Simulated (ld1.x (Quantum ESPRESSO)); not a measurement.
## How hard is this Ru (Z = 44) TM potential?

* Element: ruthenium
* Generator: ld1.x (Quantum ESPRESSO) 7.5
* Type: norm-conserving Troullier–Martins (Kleinman–Bylander form)
* Functional: PBEsol
* Relativity: fully relativistic
* Frozen core: [Kr]
* Valence charge: 8
* Reference configuration: 4d7 5s1 5p0
* Partial waves: 5s (bound): rc 2.75 bohr; 5p (bound, empty): rc 4.05 bohr; 4d (bound): rc 2.25 bohr
* Local potential: all-electron potential smoothed inside 3.45 bohr (lloc = -1)
* Core correction: none

Open shells are filled in proportion to 2j + 1 (rel_dist='average').

The pseudo-atom Hamiltonian at the reference potential is diagonalised in spherical Bessel functions j_l(qr) that vanish at 20 bohr, with q² up to the cutoff. All-electron valence levels (Ry): 5s -0.3137, 5p1/2 -0.0691, 5p3/2 -0.0612, 4d3/2 -0.3978, 4d5/2 -0.3741.

Q: How do the lowest levels (Ry) of each channel move with the cutoff, and are there ghosts?

A:

```json
{"cutoff (Ry)": "8", "s #1": "-0.3113", "p1/2 #1": "-0.0690", "p3/2 #1": "-0.0611", "d3/2 #1": "0.0532", "d5/2 #1": "0.0532", "f #1": "0.1091", "f #2": "0.2339", "Σ f·Δε (mRy)": "3060.0"}
{"cutoff (Ry)": "10", "s #1": "-0.3117", "p1/2 #1": "-0.0691", "p3/2 #1": "-0.0611", "d3/2 #1": "0.0504", "d5/2 #1": "0.0502", "f #1": "0.1091", "f #2": "0.2339", "Σ f·Δε (mRy)": "3039.1"}
{"cutoff (Ry)": "15", "s #1": "-0.3133", "p1/2 #1": "-0.0691", "p3/2 #1": "-0.0611", "d3/2 #1": "-0.0208", "d5/2 #1": "-0.0195", "f #1": "0.1091", "f #2": "0.2339", "Σ f·Δε (mRy)": "2545.7"}
{"cutoff (Ry)": "18", "s #1": "-0.3136", "p1/2 #1": "-0.0691", "p3/2 #1": "-0.0611", "d3/2 #1": "-0.1769", "d5/2 #1": "-0.1682", "f #1": "0.1091", "f #2": "0.2339", "Σ f·Δε (mRy)": "1483.6"}
{"cutoff (Ry)": "21", "s #1": "-0.3136", "p1/2 #1": "-0.0691", "p3/2 #1": "-0.0611", "d3/2 #1": "-0.2670", "d5/2 #1": "-0.2531", "f #1": "0.1091", "f #2": "0.2339", "Σ f·Δε (mRy)": "874.7"}
{"cutoff (Ry)": "30", "s #1": "-0.3137", "p1/2 #1": "-0.0691", "p3/2 #1": "-0.0611", "d3/2 #1": "-0.3776", "d5/2 #1": "-0.3559", "f #1": "0.1091", "f #2": "0.2339", "Σ f·Δε (mRy)": "133.1"}
{"cutoff (Ry)": "35", "s #1": "-0.3137", "p1/2 #1": "-0.0691", "p3/2 #1": "-0.0611", "d3/2 #1": "-0.3936", "d5/2 #1": "-0.3705", "f #1": "0.1091", "f #2": "0.2339", "Σ f·Δε (mRy)": "27.2"}
{"cutoff (Ry)": "40", "s #1": "-0.3137", "p1/2 #1": "-0.0691", "p3/2 #1": "-0.0611", "d3/2 #1": "-0.3973", "d5/2 #1": "-0.3737", "f #1": "0.1091", "f #2": "0.2339", "Σ f·Δε (mRy)": "3.5"}
{"cutoff (Ry)": "45", "s #1": "-0.3137", "p1/2 #1": "-0.0691", "p3/2 #1": "-0.0611", "d3/2 #1": "-0.3977", "d5/2 #1": "-0.3740", "f #1": "0.1091", "f #2": "0.2339", "Σ f·Δε (mRy)": "1.0"}
{"cutoff (Ry)": "55", "s #1": "-0.3137", "p1/2 #1": "-0.0691", "p3/2 #1": "-0.0611", "d3/2 #1": "-0.3977", "d5/2 #1": "-0.3740", "f #1": "0.1091", "f #2": "0.2339", "Σ f·Δε (mRy)": "0.7"}
{"cutoff (Ry)": "60", "s #1": "-0.3137", "p1/2 #1": "-0.0691", "p3/2 #1": "-0.0611", "d3/2 #1": "-0.3977", "d5/2 #1": "-0.3741", "f #1": "0.1091", "f #2": "0.2339", "Σ f·Δε (mRy)": "0.5"}
{"cutoff (Ry)": "400", "s #1": "-0.3137", "p1/2 #1": "-0.0691", "p3/2 #1": "-0.0611", "d3/2 #1": "-0.3978", "d5/2 #1": "-0.3741", "f #1": "0.1091", "f #2": "0.2339", "Σ f·Δε (mRy)": "0.0"}
```

Result: no extra level below or beside the all-electron valence levels (s, p1/2, p3/2, d3/2, d5/2, f tested); 10 mRy is reached at 40 Ry and 1 mRy at 50 Ry.

Its largest configuration-test error is -893 meV.

Run time: the run behind this needed 3.1 s (wall time) on one thread (processor not recorded).
